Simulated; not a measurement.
C6H5O, charge -1, singlet, geometry from GFN2-xTB (a state made from the parent by changing its charge) (a gas-phase anion, which may not be bound at this level). Base run: HF/6-31G run with an electronic-structure code.

The program was given this input:
Input:
```yaml
crystal:
  periodic: [false, false, false]
  atoms:
    - {symbol: O, position_ang: [2.18772998, 0.77056568, 0.14399269]}
    - {symbol: C, position_ang: [1.00035485, 0.35234655, 0.06584167]}
    - {symbol: C, position_ang: [-0.04515596, 1.09306027, -0.57422134]}
    - {symbol: C, position_ang: [-1.33445772, 0.62980775, -0.65437662]}
    - {symbol: C, position_ang: [-1.69626729, -0.59746192, -0.11164545]}
    - {symbol: C, position_ang: [-0.71393632, -1.35129632, 0.51955478]}
    - {symbol: C, position_ang: [0.58051804, -0.90449420, 0.60945797]}
    - {symbol: H, position_ang: [0.21270579, 2.05532444, -1.00614464]}
    - {symbol: H, position_ang: [-2.09237270, 1.23364712, -1.15282369]}
    - {symbol: H, position_ang: [-2.71799632, -0.95733692, -0.17889393]}
    - {symbol: H, position_ang: [-0.98055295, -2.31599781, 0.95056891]}
    - {symbol: H, position_ang: [1.33004280, -1.51193511, 1.10768575]}
basis:
  gaussian:
    orbitals: 6-31G
hamiltonian:
  xc: hf
total_charge: -1
```

Variants of this job, named by their change:

| change | ΔE vs base (mEh) |
|---|---|
| base | 0.000 |
| forces = on | 0.000 |
| lower_state_search = off | 0.000 |
| point_charge = charge:1.0 position_ang:-5.0719, -3.2167, -0.8679 | -81.961 |
| lower_state_search = full | 0.000 |
| accuracy = high | -0.031 |
| fitting.mean_field = def2-universal-JKFIT | [?] |
| fitting.mean_field = cc-pVTZ-JKFIT | [?] |
| point_charge = charge:0.5 position_ang:-1.3856, -4.9598, 2.8188 | -40.988 |
| lower_state_search = light | 0.000 |
| point_charge = charge:-1.0 position_ang:3.287, 2.6091, 3.4065 | 114.6 |

Q: Fill in the missing entries.

A: 
- fitting.mean_field = def2-universal-JKFIT, ΔE vs base (mEh): 0.143
- fitting.mean_field = cc-pVTZ-JKFIT, ΔE vs base (mEh): 0.071

A gas-phase anion may not be bound at this level; its values then depend on the basis.
